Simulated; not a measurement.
Results of a calculation; reference values are marked as such.
All-electron atom: U in [Rn] 5f3 6d1.5 7s1.5 (fractional occupations, a model configuration). Level of theory: scalar-relativistic Kohn-Sham, PBE, spin-polarised, spherical densities, finite nucleus; open shells are filled with parallel spins first (spin-orbit coupling, left out, can overturn this in heavy ions); Fermi nuclear charge, rms radius 5.8571 fm (a radial shooting solver on a logarithmic mesh with Libxc functionals).

Radial electron density D(r) = 4 pi r^2 rho(r):

```
   r/bohr * D(r) (the largest magnitude, 181, reaches the edge; | marks zero)
 0.001045 |      *
 0.001226 |        *
 0.001438 |          *
 0.001688 |            *
 0.001981 |              *
 0.002325 |                 *
 0.002728 |                     *
 0.003201 |                        *
 0.003787 |                            *
 0.004444 |                               *
 0.005215 |                                  *
  0.00612 |                                     *
 0.007182 |                                       *
 0.008428 |                                       *
  0.00989 |                                       *
  0.01161 |                                      *
  0.01373 |                                    *
  0.01611 |                                   *
  0.01891 |                                   *
  0.02219 |                                     *
  0.02604 |                                         *
  0.03056 |                                               *
  0.03586 |                                                    *
  0.04208 |                                                      *
  0.04978 |                                                    *
  0.05841 |                                               *
  0.06855 |                                           *
  0.08044 |                                           *
   0.0944 |                                               *
   0.1108 |                                                   *
     0.13 |                                                   *
   0.1526 |                                           *
   0.1805 |                                  *
   0.2118 |                               *
   0.2485 |                                  *
   0.2916 |                                     *
   0.3422 |                                 *
   0.4016 |                        *
   0.4713 |                *
   0.5531 |            *
   0.6543 |           *
   0.7678 |          *
    0.901 |       *
    1.057 |     *
    1.241 |   *
    1.456 |  *
    1.709 |  *
    2.005 | *
    2.372 |*
    2.784 |*
    3.267 *
    3.834 *
    4.499 *
    5.279 *
    6.195 *
     7.27 *
      8.6 *
    10.09 *
    11.84 *
     13.9 *
```

D(r) has 4 maxima, at r = 0.00856, 0.0424, 0.118, 0.292 bohr, and minima at 0.0173, 0.0749, 0.208 bohr, inside which lie 1.84, 10.85, 30.07 electrons.

Time and hardware: the calculation behind this took 0.46 s on one thread (processor not recorded).
